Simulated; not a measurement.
Several starts with the same atoms were relaxed. [HfOCl]+. Multiplicity 1 throughout.

The numbers are results of PBE/def2-TZVP with def2 ECPs, restricted, not measurements.

|  | start | first stationary point | final structure | point group | ΔE (kcal/mol) |
|---|---|---|---|---|---|
| A | bent 90 | minimum | same bonds, bent, 105° | Cs | 0.0 |
| B | bent 120 | minimum | same bonds, bent, 105° | Cs | 0.0 |
| C | linear | saddle of order 2 (C∞v; linear; against the end: Cl–Hf 2.40 against 2.28 Å; sorted bond angles differing by up to 75°) | same bonds, bent, 105° | Cs | 0.0 |
| D | bent 150 | minimum | same bonds, bent, 105° | Cs | 0.0 |

A symmetric start tends to keep its symmetry and may stop on a saddle point; such points were followed down their imaginary modes. ΔE is the electronic energy of the final structure above the lowest one found. Bonds are judged by distance (1.2 times the sum of covalent radii, 1.32 for bridging hydrogen, 1.5 where pieces are held stiffly; atoms across a flat four-ring of two O, N, S or halogen bridges, and doubly bridged s-block atoms, are not joined). An optimiser finds the nearest stationary point, so a lower structure may exist.
Spin–orbit coupling is left out, which matters for heavy atoms.
